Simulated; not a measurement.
The numbers below are computed, except where a source is named.
The rutherfordium ion Rf+ inside a hard spherical wall (all orbitals vanish at R), configuration held at [Rn] 5f14 6d1 7s2 and not refilled when levels cross. Level of theory: scalar-relativistic Kohn-Sham, PBEsol, spin-polarised, spherical densities, finite nucleus; open shells are filled with parallel spins first (spin-orbit coupling, left out, can overturn this in heavy ions); Fermi nuclear charge, rms radius 5.95 fm (estimated from 0.836 A^(1/3) + 0.57 fm) (a radial shooting solver on a logarithmic mesh with Libxc functionals). Eigenvalues in eV for spin up, with the zero of energy where the potential of the charges vanishes at infinity; a dash marks a level that is unbound or too diffuse for the functional's potential to be trusted. A positive occupied level is held by the wall or, in an anion where self-interaction has pushed it up, behind a barrier. The pressure on the wall is -dE/dV.

R (bohr) = free: E (hartree) -38451.9687; kinetic (hartree) 48084.678; e(6p) -41.988; e(5f) -25.967; e(7s) -12.782; e(6d) -9.729; e(7p, empty) -6.468; e(7d, empty) -; pressure (GPa) 0
R (bohr) = 20: E (hartree) -38451.9687; kinetic (hartree) 48084.678; e(6p) -41.988; e(5f) -25.967; e(7s) -12.782; e(6d) -9.729; e(7p, empty) -6.468; e(7d, empty) -; pressure (GPa) < 0.0001
R (bohr) = 12: E (hartree) -38451.9687; kinetic (hartree) 48084.678; e(6p) -41.987; e(5f) -25.966; e(7s) -12.782; e(6d) -9.729; e(7p, empty) -6.464; e(7d, empty) -1.755; pressure (GPa) < 0.0001
R (bohr) = 10: E (hartree) -38451.9686; kinetic (hartree) 48084.679; e(6p) -41.983; e(5f) -25.962; e(7s) -12.779; e(6d) -9.725; e(7p, empty) -6.435; e(7d, empty) -1.204; pressure (GPa) 0.00222
R (bohr) = 7: E (hartree) -38451.9623; kinetic (hartree) 48084.745; e(6p) -41.748; e(5f) -25.718; e(7s) -12.570; e(6d) -9.509; e(7p, empty) -5.728; e(7d, empty) 2.290; pressure (GPa) 0.451
R (bohr) = 5: E (hartree) -38451.8557; kinetic (hartree) 48085.457; e(6p) -40.095; e(5f) -23.957; e(7s) -10.456; e(6d) -7.772; e(7p, empty) -1.094; e(7d, empty) 13.475; pressure (GPa) 14.9
R (bohr) = 4: E (hartree) -38451.4965; kinetic (hartree) 48087.323; e(6p) -37.395; e(5f) -20.959; e(7s) -5.093; e(6d) -4.222; e(7p, empty) 8.743; e(7d, empty) 31.051; pressure (GPa) 102
R (bohr) = 3.5: E (hartree) -38450.9515; kinetic (hartree) 48089.964; e(6p) -34.655; e(5f) -17.847; e(7s) 1.838; e(6d) -0.130; e(7p, empty) 20.239; e(7d, empty) 48.850; pressure (GPa) 311
R (bohr) = 3: E (hartree) -38449.5941; kinetic (hartree) 48096.332; e(6p) -29.339; e(5f) -11.932; e(7s) 16.713; e(6d) 8.086; e(7p, empty) 42.820; e(7d, empty) 80.597; pressure (GPa) 1110
R (bohr) = 2.5: E (hartree) -38445.7077; kinetic (hartree) 48113.609; e(6p) -17.112; e(5f) 0.602; e(7s) 51.919; e(6d) 26.663; e(7p, empty) 91.306; e(7d, empty) 143.13; pressure (GPa) 4890
R (bohr) = 2: E (hartree) -38432.4904; kinetic (hartree) 48167.354; e(6p) 16.909; e(5f) 30.041; e(7s) 145.50; e(6d) 75.796; e(7p, empty) 208.95; e(7d, empty) 283.72; pressure (GPa) 28100

Cost: 11 timed runs behind this took 0.26 to 0.31 s of wall time each (median 0.29 s), on one thread (processor not recorded).
